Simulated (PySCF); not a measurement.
C4H2ClF, SMILES C#C/C=C(\F)Cl.

The structure is a stationary point at B3LYP-D3(BJ)/def2-SVP. The structure was generated by enumeration; whether it is a known compound was not checked.

Two levels are set side by side: PBE/def2-TZVP (PySCF) and CAM-B3LYP/def2-TZVP (PySCF). Same geometry, gas phase. Differences are taken from unrounded values.

| quantity | CAM-B3LYP | PBE | PBE minus CAM-B3LYP |
|---|---|---|---|
| orbital gap (eV) | 8.22 | 3.91 | -4.31 |
| highest occupied level (eV) | -8.35 | -6.00 | 2.35 |
| lowest empty level (eV) | -0.13 | -2.09 | -1.96 |
| dipole moment (D) | 0.93 | 0.73 | -0.20 |
| mean polarisability (bohr³) | 62.0 | 64.7 | 2.7 |

PBE's occupied levels lie high since its potential decays too fast outside the molecule; exact exchange lowers them and widens the gap. Loosely held outer electrons make PBE densities more polarisable. Differences between two approximate levels are no errors against the true value.

Rough cost on one machine, each run with all the roots and properties that it gave: CAM-B3LYP against PBE within a factor of 2.
